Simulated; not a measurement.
Series TiCl2X2: PBE0-D4/def2-TZVP single points on relaxed structures, gas phase. Binding counts from free atoms in the multiplicity of their measured ground term, without zero-point energy. Names give formal oxidation states. The structures are stationary points that may keep the symmetry of their start. Remarks come from the PBE and PBE0 runs and from stability tests at other levels; not every state was tested. HOMO above LUMO (over both spins in singlets and doublets, within one spin in higher multiplets; at PBE or PBE0), or a gap under 0.15 eV within one spin, warns that the state may not be the lowest or that an electron is smeared out.

| species | atoms | state | geometry | HOMO (eV) | LUMO (eV) | gap (eV) | vertical IE (eV) | vertical triplet (eV) | binding per atom (eV) | point group (within 0.1 Å) | remarks |
| --- | --- | --- | --- | --- | --- | --- | --- | --- | --- | --- | --- |
| TiBr2Cl2 | 5 | singlet | PBE-D4/def2-SVP | -8.93 | -3.82 | 5.11 | 10.74 | 3.11 | 3.40 | C2v | gap within one spin near zero at PBE or PBE0 (+1 doublet), gap within one spin near zero at PBE or PBE0 (triplet) |
| TiF2Cl2 (TiCl2F2) | 5 | singlet | B3LYP-D4/def2-SVP | -9.87 | -3.63 | 6.24 | 12.00 | 4.27 | 4.23 | C2v | – |
| TiH2Cl2 | 5 | singlet | r2SCAN-D4/def2-TZVP | -9.32 | -3.41 | 5.90 | 11.39 | 2.70 | 2.89 | C2v | gap within one spin near zero at PBE or PBE0 (+1 doublet) |
| Ti(OH)2Cl2 (TiCl2O2H2) | 7 | singlet | r2SCAN-D4/def2-SVP | -8.94 | -2.74 | 6.20 | 10.98 | 4.30 | 4.01 | Cs | gap within one spin near zero at PBE or PBE0 (+1 doublet), gap within one spin near zero at PBE or PBE0 (triplet) |
| Ti(OiPr)2Cl2 (C6H14Cl2O2Ti) | 25 | singlet | PBE-D4/def2-SVP | -8.35 | -2.15 | 6.21 | 9.84 | 4.17 | 4.21 | C2 | gap within one spin near zero at PBE or PBE0 (+1 doublet), gap within one spin near zero at PBE or PBE0 (triplet) |

The gap (eV) runs from 5.11 (TiBr2Cl2) to 6.24 (TiF2Cl2). The vertical IE (eV) runs from 9.84 (Ti(OiPr)2Cl2) to 12.00 (TiF2Cl2). The vertical triplet (eV) runs from 2.70 (TiH2Cl2) to 4.30 (Ti(OH)2Cl2).

Timing: 21 of the runs behind this (inputs of 5 to 25 atoms) took 1.1 to 50 s of wall time each (median 9.5 s), on 2 to 4 threads of AMD EPYC 7R13 or Arm Neoverse V2, plus one NVIDIA H100 GPU for 5 of the runs. Of these: r2SCAN-D4/def2-TZVP relaxation (5 atoms), 5.5 s on 4 threads; r2SCAN-D4/def2-SVP relaxation (7 atoms), 50 s on 4 threads. Launch command of the longest: `dft run in.yaml --threads 4 --pin off --events-out ev --progress --plain --max-ram 3916MiB`. This isn't a like-for-like benchmark. The hosts and some GPUs were shared, so the times are rough. The program was a development build.
